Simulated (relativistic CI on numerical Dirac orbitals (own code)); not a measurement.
# Ions with 67 electrons, Fr20+ to Lr36+

These numbers are calculated, not measured: Dirac-Coulomb-Breit CI, orbitals from a KLI potential per configuration, model QED, unscaled Slater integrals (own radial code, finite nucleus).

CI space (outside the closed core [Kr] 4d10): 4f14 5s2 5p5, 4f13 5s2 5p6, 4f14 5s 5p6, 4f14 5s2 5p4 5d, 4f14 5s2 5p3 5d2, 4f14 5s2 5p2 5d3, 4f11 5s2 5p6 6s2, 4f12 5s2 5p6 6s. Double excitations out of closed p, d and f shells are left out; levels of such configurations are missing from the list, as are those of other unlisted configurations, and high levels can miss mixing partners.

Energies above each ion's lowest level, in eV. Levels are followed by their leading LS label, which can pass from one level to another where the coupling changes.

```tsv
Ion	4f14 5s2 5p5 2P°_3/2	4f14 5s2 5p5 2P°_1/2	4f14 5s2 5p4 5d 4D_3/2	4f14 5s2 5p4 5d 4P_1/2	4f14 5s2 5p4 5d 4D_5/2	4f14 5s2 5p4 5d 2D_3/2	4f14 5s2 5p4 5d 2P_1/2
Fr20+	0	43.43	83.547	84.503	84.559	90.383	91.178
Ra21+	0	47.35	86.748	87.846	87.84	93.799	95.481
Ac22+	0	51.53	89.948	91.177	91.121	97.212	99.823
Th23+	0	55.98	93.149	94.501	94.403	100.62	104.2
Pa24+	0	60.719	96.35	97.819	97.686	104.04	108.61
Cm29+	0	89.249	112.39	114.39	114.14	121.12	131.21
Bk30+	0	96.048	115.61	117.71	117.45	124.54	135.86
Cf31+	0	103.26	118.84	121.03	120.76	127.97	140.57
Es32+	0	110.9	122.07	124.36	124.07	131.41	145.33
Fm33+	0	119	125.3	127.69	127.39	134.84	150.15
Md34+	0	127.57	128.54	131.02	130.71	138.29	155.03
No35+	0	136.66	131.79	134.36	134.05	141.74	159.99
Lr36+	0	146.28	135.04	137.71	137.38	145.19	165.01
```

The lowest level keeps the configuration 4f14 5s2 5p5 and J = 3/2 throughout.

Between Z = 100 and 103 the energy of 4f14 5s2 5p5 2P°_1/2 follows a local power law Z^7.0. For orientation: electrostatic splittings inside a shell grow about linearly with the screened charge, excitations that change n as its square, and fine structure as its fourth power; written in Z itself the exponents are larger, since the screened charge grows faster in proportion.

Cost: 13 timed runs behind this took 0.43 to 0.55 s of wall time each (median 0.46 s), on one thread of Intel Xeon 6975P-C (Granite Rapids). The hosts were shared with other jobs, which can slow a run.
